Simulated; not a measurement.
Ideal-gas functions of `[OH][GeH]([Cl])[Cl]` at 800 K and 1 bar, from a frequency run at PBE0-D4/def2-TZVP.

Molar mass 161.53 g/mol, point group Cs (symmetry number 1), electronic degeneracy 1, moments of inertia 135.242, 230.335, 322.344 u Å². Harmonic wavenumbers (cm⁻¹, unscaled): 149, 153, 213, 252, 426, 441, 699, 708, 750, 943, 2235, 3882.

Use S(trans) = R[1.5 ln M + 2.5 ln T − 1.1517]; rotational temperatures θ = 24.2544 K / I; S(rot) = R[ln(√π/σ · √(T³/θAθBθC)) + 1.5]; for each mode x = 1.438777 ν̃/T, S = R[x/(eˣ − 1) − ln(1 − e⁻ˣ)] and H = RT x/(eˣ − 1); 1 cm⁻¹ = 0.0119627 kJ/mol; R = 8.31446 J/(mol·K).

**Question.** By hand: the entropy, in J/(mol·K).

**Answer.** Translation 192.8. Rotation: θ = 0.1793, 0.1053, 0.0752 K, giving 127.9. Vibration, mode by mode: 19.29, 19.07, 16.34, 14.97, 10.73, 10.46, 6.94, 6.85, 6.43, 4.85, 0.76, 0.06, in all 116.7. Electronic 0.0. Sum 437.4 J/(mol·K).

**Question.** By hand: H − E and G − E in kJ/mol, counted from the electronic energy.

**Answer.** Zero-point energy ½ × 10851 × 0.0119627 = 64.9; thermal vibration 43.9; translation, rotation and pV give 4 RT = 26.6. H − E = 135.4 kJ/mol, and G − E = 135.4 − 800 × 437.4/1000 = -214.5 kJ/mol.

Vibration gives 27 % of the entropy, 19.3 J/(mol·K) of it from the mode under 150 cm⁻¹: soft modes count most, and the harmonic formula is weakest for them. The sum counts one conformer and one mirror image; others add a mixing term.

Wall-clock times of runs on this molecule (6 atoms): PBE0-D4/def2-TZVP relaxation, 18 s; PBE0-D4/def2-TZVP vibrational analysis, 77 s. They ran on 2 threads (processor not recorded). The program was a development build.
